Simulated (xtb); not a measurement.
xtb input:

```bash
xtb mol.xyz --gfn 2 --sp --chrg -1 --uhf 1
```
mol.xyz:
```
4

Y     -0.05165255     0.09391166     0.22549220
F     -1.59608398    -1.15803817    -0.28261149
F      0.09623841     1.67458215    -1.07467136
F      1.72367328    -0.92349452     0.38014998
```

Question: Which total energy does the run end on?

Answer: -15.88561 Eh (GFN2-xTB).
